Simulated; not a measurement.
Fr33+, 54 electrons, occupied as [Kr] 4d10 4f8.

Calculated with a radial shooting solver on a logarithmic mesh with Libxc functionals: non-relativistic Kohn-Sham, PBE, spin-polarised, spherical densities, point nucleus; open shells are filled with parallel spins first (spin-orbit coupling, left out, can overturn this in heavy ions); relativity is left out, which matters for an element this heavy.

Energy parts (eV):
| part | energy |
|---|---|
| total | -596614.84 |
| kinetic | 596525.51 |
| electron-nucleus | -1354019.40 |
| Hartree | 170501.88 |
| exchange-correlation | -9622.83 |

Orbitals (lengths in bohr, moments of r in powers of bohr; <r^-3> diverges for s and p1/2):
\begin{tabular}{lrrrrr}
orbital & occ. & eigenvalue (eV) & <r^2> & <r^-3> & <r^4> \\ \hline
1s down & 1 & -90533.59 & 0.0004039 & - & 4.108e-07 \\
1s up & 1 & -90533.57 & 0.0004039 & - & 4.108e-07 \\
2s up & 1 & -16422.68 & 0.006231 & - & 0.00006491 \\
2s down & 1 & -16422.10 & 0.006230 & - & 0.00006488 \\
2p up & 3 & -15893.69 & 0.004582 & 23620 & 0.00004038 \\
2p down & 3 & -15893.35 & 0.004581 & 23620 & 0.00004036 \\
3s up & 1 & -4870.528 & 0.03765 & - & 0.002095 \\
3s down & 1 & -4860.286 & 0.03758 & - & 0.002088 \\
3p up & 3 & -4616.677 & 0.03444 & 5308 & 0.001826 \\
3p down & 3 & -4607.450 & 0.03437 & 5324 & 0.001819 \\
3d up & 5 & -4143.480 & 0.02620 & 957.6 & 0.001180 \\
3d down & 5 & -4136.973 & 0.02613 & 960.5 & 0.001172 \\
4s up & 1 & -1922.000 & 0.1608 & - & 0.03612 \\
4s down & 1 & -1912.044 & 0.1613 & - & 0.03637 \\
4p up & 3 & -1806.765 & 0.1604 & 1473 & 0.03658 \\
4p down & 3 & -1796.726 & 0.1610 & 1462 & 0.03687 \\
4d up & 5 & -1594.823 & 0.1562 & 248.5 & 0.03628 \\
4d down & 5 & -1584.327 & 0.1571 & 246.2 & 0.03668 \\
4f up & 7 & -1311.665 & 0.1382 & 64.90 & 0.03126 \\
4f down & 1 & -1299.359 & 0.1394 & 64.52 & 0.03191 \\
\end{tabular}

The highest occupied level is 4f down at -1299.4 eV. Spin moment in Bohr magnetons: 6. The electron density at the nucleus is 4.74e+05 e/bohr^3. Virial ratio -V/T = 2.00015. The density falls to 0.001 e/bohr^3 at r = 1.11 bohr. For comparison, the ionisation energy in NIST's Atomic Spectra Database is 1320 eV (theoretical). In exact Kohn-Sham theory the highest level is minus the ionisation energy, but local and semilocal functionals leave it too shallow, through self-interaction and a potential that decays too fast; potentials with the right tail come closer. Summed over all electrons, <r^2> = 4.544 bohr^2, which gives a Langevin (diamagnetic) susceptibility term of -3.6 x 10^-6 cm^3/mol. The spin density at the nucleus is -7.64 e/bohr^3 (1s 0.02, 2s -2.71, 3s -15.01, 4s 10.05).

Run time: the run behind this needed 0.12 s of wall time on one thread (processor not recorded).
